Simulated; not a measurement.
Values are calculated unless marked as measured or tabulated.
Sm3+, 59 electrons, occupied as [Xe] 4f4.5 6p0.5 (fractional occupations, a model configuration).

Code: a radial shooting solver on a logarithmic mesh with Libxc functionals. Model: Dirac Kohn-Sham, PW91, spin-unpolarised, spherical densities, point nucleus; open shells fill j = l - 1/2 first.

Energy parts (eV):
total: -283923.63
kinetic: 307912.66
electron-nucleus: -693579.14
Hartree: 108174.62
exchange-correlation: -6431.78

Orbitals (lengths in bohr, moments of r in powers of bohr; r(90%) holds 90 % of the orbital's charge):
\begin{tabular}{lrrr}
orbital & occ. & eigenvalue (eV) & r(90%) \\ \hline
1s1/2 & 2 & -46674.76 & 0.0411 \\
2s1/2 & 2 & -7654.713 & 0.150 \\
2p1/2 & 2 & -7257.313 & 0.133 \\
2p3/2 & 4 & -6654.318 & 0.142 \\
3s1/2 & 2 & -1707.280 & 0.374 \\
3p1/2 & 2 & -1536.331 & 0.367 \\
3p3/2 & 4 & -1414.272 & 0.385 \\
3d3/2 & 4 & -1117.800 & 0.357 \\
3d5/2 & 6 & -1091.302 & 0.363 \\
4s1/2 & 2 & -369.2758 & 0.830 \\
4p1/2 & 2 & -303.6531 & 0.860 \\
4p3/2 & 4 & -276.6405 & 0.901 \\
4d3/2 & 4 & -168.5457 & 0.991 \\
4d5/2 & 6 & -163.6842 & 1.01 \\
4f5/2 & 4.5 & -38.0277 & 1.47 \\
4f7/2 & 0 & -37.3997 & 1.49 \\
5s1/2 & 2 & -74.8426 & 1.95 \\
5p1/2 & 2 & -56.2185 & 2.18 \\
5p3/2 & 4 & -52.1052 & 2.29 \\
5d3/2 & 0 & -27.0324 & 3.16 \\
5d5/2 & 0 & -26.5872 & 3.20 \\
5f5/2 & 0 & -10.4982 & 6.59 \\
5f7/2 & 0 & -10.4783 & 6.60 \\
6s1/2 & 0 & -23.4072 & 4.45 \\
6p1/2 & 0.5 & -18.7328 & 5.13 \\
6p3/2 & 0 & -17.9887 & 5.32 \\
\end{tabular}

The highest occupied level is 6p1/2 at -18.733 eV. The configuration is held as typed, so some empty levels lie below it. The density falls to 0.001 e/bohr^3 at r = 3.89 bohr.

The calculation behind this needed 0.27 s of wall time on one thread (processor not recorded).
